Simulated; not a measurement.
Q: Name a neutral molecule of C, F, N, Si and H with ideal-gas entropy at 298 K and 1 bar (rigid rotor, harmonic PBE0-D4/def2-TZVP) between 320 and 336 J/(mol·K) and size of the dipole moment (ωB97M-V/def2-TZVPP) between 1.15 and 1.45 D (PBE0-D4/def2-TZVP geometry).

A: `FC1=C([SiH3])N1` (332 J/(mol·K), 1.40 D); `N[SiH2]CF` (326 J/(mol·K), 1.36 D). Other molecules can fit too; these were computed, each in one conformer that needn't be the lowest.

Wall-clock times of runs on species here: PBE0-D4/def2-TZVP vibrational analysis (2 runs), 2.2 to 3 min each. They ran on 2 threads of Arm Neoverse V1 or Arm Neoverse V2. Shared hosts; development build.
